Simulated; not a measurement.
Correlation energies from several functionals, in hartree. Species: Au [Xe] 4f14 5d10 6s1; Al3+ [Ne]; Hg2+ [Xe] 4f14 5d10; Ga+ [Ar] 3d10 4s2; Pu71+ [Ar] 3d5. All-electron calculation, non-relativistic Kohn-Sham, LDA (Slater exchange, Perdew-Wang correlation), spin-polarised, spherical densities, point nucleus. Program: a radial shooting solver on a logarithmic mesh with Libxc functionals. Every spin shell is full or empty, so the densities are truly spherical. Functionals are evaluated on that one density, not self-consistently.

functional       Au      Al3+     Hg2+      Ga+    Pu71+
PW92        -8.2047  -0.84839  -8.2424  -2.7137  -3.0959
PZ          -8.2107  -0.84552  -8.2488  -2.7098  -3.0898
PBE         -4.8321  -0.38221  -4.8559  -1.4305  -1.2403
LYP         -4.2844  -0.42105  -4.2864  -1.4573  -1.2421
P86         -5.4282  -0.43084  -5.4468  -1.6273  -1.8911
SCAN        -4.8760  -0.37215  -4.8775  -1.4507  -1.2481
r2SCAN      -4.8899  -0.37548  -4.8907  -1.4603  -1.2589
Tao-Mo      -4.7234  -0.34601  -4.7484  -1.3657  -1.1890

Timing: 5 timed runs behind this took 0.08 to 0.28 s of wall time each (median 0.16 s), on one thread (processor not recorded).
